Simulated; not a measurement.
Q: All-electron atom: Db2+ in [Rn] 5f14 6d2 7p1 (not the ground configuration). All-electron calculation, Dirac Kohn-Sham, BLYP, spin-unpolarised, spherical densities, finite nucleus; open shells fill j = l - 1/2 first; Fermi nuclear charge, rms radius 5.96 fm (estimated from 0.836 A^(1/3) + 0.57 fm). Program: a radial shooting solver on a logarithmic mesh with Libxc functionals. Some entries of the table are withheld. Estimate them.

| orbital | occ. | eigenvalue (hartree) | <r> (bohr) |
|---|---|---|---|
| 1s1/2 | 2 | -5920.492 | 0.01106 |
| 2s1/2 | 2 | -1167.024 | 0.04547 |
| 2p1/2 | 2 | -1133.243 | 0.03592 |
| 2p3/2 | 4 | -854.9366 | 0.04809 |
| 3s1/2 | 2 | -307.0689 | 0.1195 |
| 3p1/2 | 2 | -290.9661 | 0.1111 |
| 3p3/2 | 4 | -224.6803 | 0.1328 |
| 3d3/2 | 4 | -199.4127 | 0.1136 |
| 3d5/2 | 6 | -187.2122 | 0.1197 |
| 4s1/2 | 2 | -84.63148 | (1) |
| 4p1/2 | 2 | -76.95701 | 0.2531 |
| 4p3/2 | 4 | -58.57444 | 0.2937 |
| 4d3/2 | 4 | (2) | 0.2862 |
| 4d5/2 | 6 | (3) | 0.2974 |
| 4f5/2 | 6 | -27.52344 | 0.2781 |
| 4f7/2 | 8 | -26.62182 | 0.2835 |
| 5s1/2 | 2 | (4) | 0.5161 |
| 5p1/2 | 2 | -17.47900 | 0.5283 |
| 5p3/2 | 4 | -12.50472 | 0.6118 |
| 5d3/2 | 4 | -7.70746 | 0.6597 |
| 5d5/2 | 6 | -6.98285 | 0.6871 |
| 6s1/2 | 2 | -3.71189 | (5) |
| 6p1/2 | 2 | -2.66682 | 1.218 |
| 6p3/2 | 4 | -1.82822 | 1.478 |
| 5f5/2 | 6 | -1.57008 | 0.8871 |
| 5f7/2 | 8 | -1.44737 | 0.9133 |
| 6d3/2 | 2 | -0.73615 | (6) |
| 6d5/2 | 0 | -0.68118 | (7) |
| 7p1/2 | 1 | -0.56341 | 3.256 |
| 7p3/2 | 0 | -0.46177 | 3.833 |

A: 
(1) 4s1/2 <r> (bohr): 0.2570
(2) 4d3/2 eigenvalue (hartree): -46.53653
(3) 4d5/2 eigenvalue (hartree): -43.37931
(4) 5s1/2 eigenvalue (hartree): -20.76485
(5) 6s1/2 <r> (bohr): 1.113
(6) 6d3/2 <r> (bohr): 2.093
(7) 6d5/2 <r> (bohr): 2.220

Run time: the calculation behind this took 0.21 s of wall time on one thread (processor not recorded).
